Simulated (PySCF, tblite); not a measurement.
Isomers of C5H13OSi (doublet state), one GFN2-xTB conformer each. Single-point energies are computed at B3LYP/pcH-1 (PySCF, gas phase, no added dispersion term), electronic only. GFN2-xTB treats the open shell by occupation alone, and not every SCF solution was tested for stability.

Question: Rank them by B3LYP/pcH-1 energy, lowest first (kJ/mol).
A. `[CH3:1][CH2:2][CH:3]([CH2:4][CH3:5])[O:6][SiH2:7]` (doublet state) with C1–C2–C3–C4 -175°, C2–C3–C4–C5 70°, C2–C3–O6–Si7 -137°, C3–O6–Si7–H 61° and -67°
B. `[CH3:1][CH:2][O:3][SiH2:4][CH2:5][CH2:6][CH3:7]` (doublet state) with C1–C2–O3–Si4 168°, C2–O3–Si4–C5 177°, O3–Si4–C5–C6 178°, Si4–C5–C6–C7 178°

Answer: B (0.0), A (12.6).

As drawn, the lower has an Si–C bond, which the higher lacks. Neighbours under 21 kJ/mol apart (C[CH]O[SiH2]CCC and CCC(CC)O[SiH2]) can change places with a better method, another conformer or zero-point energy. GFN2-xTB itself gives, in the same order: 52.8, 0.0. GFN2-xTB puts CCC(CC)O[SiH2] lowest instead.

Q: What happens when harmonic zero-point energies from GFN2-xTB frequencies are added?

A: 
| SMILES | ZPE (kJ/mol) | electronic (kJ/mol) | with ZPE (kJ/mol) |
| --- | --- | --- | --- |
| C[CH]O[SiH2]CCC | 431.4 | 0.0 | 0.0 |
| CCC(CC)O[SiH2] | 441.5 | 12.6 | 22.7 |

The zero-point energies span 10.1 kJ/mol. The order is unchanged.

Q: As an exercise, what shares would exp(−E/RT) give at 298.15 K from these electronic energies alone (no entropy, no degeneracies)?

A: RT = 2.479 kJ/mol: C[CH]O[SiH2]CCC 99.4 %, CCC(CC)O[SiH2] 0.6 %.

Wall times with 20 atoms in the input: PySCF (2 runs), 88 s to 2 min each. They ran on one thread of Arm Neoverse V2. The hosts were shared with other jobs.
